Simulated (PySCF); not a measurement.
TiCpCl3, C₅H₅Cl₃Ti (singlet state).
Structure used (PBE0-D3(BJ)/def2-SVP), in Å, numbered top down from 1:
```xyz
14
C5H5Cl3Ti angstrom
Ti     0.0626   -0.0021   -1.2138
C     -1.2409   -0.0893    0.7142
C     -0.4953    1.1138    0.7712
C      0.8741    0.7746    0.8362
C      0.9763   -0.6415    0.8463
C     -0.3290   -1.1734    0.7794
H     -2.3204   -0.1688    0.5905
H     -0.9014    2.1207    0.7026
H      1.7097    1.4733    0.8206
H      1.9036   -1.2118    0.8415
H     -0.5885   -2.2282    0.7182
Cl     2.1203   -0.0042   -1.9950
Cl    -0.8927    1.7208   -2.1882
Cl    -0.8978   -1.7277   -2.1806
```

Computed with PBE0-D3(BJ)/def2-SVP geometry optimisation, gas phase (PySCF 2.14.0).

(1) Which atoms are bound to Ti1, and at what distances?

(2) List the angles at Ti1, the widest 15.

(3) Describe the arrangement about Ti1 in numbers.

(4) What are the other bond lengths?

(5) Give some angles away from the centre.

## Answers

(1) 8 atoms: Cl13 2.198 Å, Cl14 2.199 Å, Cl12 2.201 Å, C2 2.329 Å, C4 2.338 Å, C5 2.343 Å, C3 2.345 Å, C6 2.345 Å. The nearest atom not counted as bound is H7, at 2.99 Å.

(2) 
| angle | degrees | distance of the outer atoms (Å) |
| --- | --- | --- |
| C2–Ti1–Cl12 | 144.8 | 4.32 |
| C4–Ti1–Cl14 | 142.9 | 4.30 |
| C5–Ti1–Cl13 | 140.7 | 4.28 |
| C6–Ti1–Cl13 | 134.1 | 4.18 |
| C3–Ti1–Cl14 | 129.9 | 4.12 |
| C3–Ti1–Cl12 | 121.6 | 3.97 |
| C6–Ti1–Cl12 | 117.2 | 3.88 |
| C5–Ti1–Cl14 | 110.0 | 3.72 |
| C4–Ti1–Cl13 | 106.2 | 3.63 |
| Cl12–Ti1–Cl14 | 104.6 | 3.48 |
| Cl12–Ti1–Cl13 | 104.5 | 3.48 |
| Cl13–Ti1–Cl14 | 103.3 | 3.45 |
| C2–Ti1–Cl13 | 98.8 | 3.44 |
| C2–Ti1–Cl14 | 95.2 | 3.34 |
| C4–Ti1–Cl12 | 89.3 | 3.19 |

(3) Angles from 35.0° to 144.8°. Some of the bound atoms are bonded to each other. The Ti–C distances aren't all alike: 2.329 to 2.345 Å.

(4) C2–C3 and 4 like bonds 1.416 Å. (A selection.)

(5) Ti1–C2–C3 73.0°, C3–C2–C6 108.0°, Ti1–C3–C2 71.8°.

Point group: near Cs, missed by 0.22 Å at most; the miss may be what the optimiser left on a soft mode. Charge 0, singlet. No frequency check.

On an AMD EPYC with one thread, shared host with 64 logical CPUs at a one-minute load of 55, this took 8.2 min of wall time and 0.85 GiB of memory at its peak. This is the geometry optimisation.
